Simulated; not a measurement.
Reactions of CH9N3Zr (`[CH3][Zr]([NH2])([NH2])[NH2]`).

Isolated molecules relaxed with PBE0-D4/def2-TZVP; ΔE leaves out vibrations. CCSD(T)/CBS is the MP2 limit (def2-TZVPP, def2-QZVPP) plus CCSD(T) − MP2 in def2-TZVPP, frozen cores. This one scheme is used for every species. DFT in def2-TZVPP. def2 core potentials past Kr. For I, Zr outer-core shells are correlated without core-valence functions, which leaves a few kJ/mol of doubt a bond. Each species was taken in one conformer, which may not be the lowest.

```csv
reaction,CCSD(T)/CBS(def2) (kcal/mol)
`[CH3][Zr]([NH2])([NH2])[NH2]` + H–F → `[NH2][Zr]([NH2])([NH2])[F]` + CH₄,-55.4
`[CH3][Zr]([NH2])([NH2])[NH2]` + NH₃ → `[NH2][Zr]([NH2])([NH2])[NH2]` + CH₄,-26.0
`[CH3][Zr]([NH2])([NH2])[NH2]` + HI → `[NH2][Zr]([NH2])([NH2])[I]` + CH₄,-55.1
`[CH3][Zr]([NH2])([NH2])[NH2]` + HCl → `[CH3][Zr]([NH2])([NH2])[Cl]` + NH₃,?
```

Q: Fill in the missing values. (Estimate.)

A: The calculation gave: `[CH3][Zr]([NH2])([NH2])[NH2]` + HCl → `[CH3][Zr]([NH2])([NH2])[Cl]` + NH₃: -27.7 kcal/mol.

Largest T1 diagnostic: 0.016, for `[NH2][Zr]([NH2])([NH2])[F]`.

Wall-clock times of runs on species here: PBE0-D4/def2-TZVP vibrational analysis (10 runs), 1.2 s to 3.8 min each. They ran on 2 to 4 threads of AMD EPYC 7R13 or Arm Neoverse V2 (where recorded), plus one NVIDIA H100 GPU for 3 of the runs. Some shared hosts and GPUs; development build.
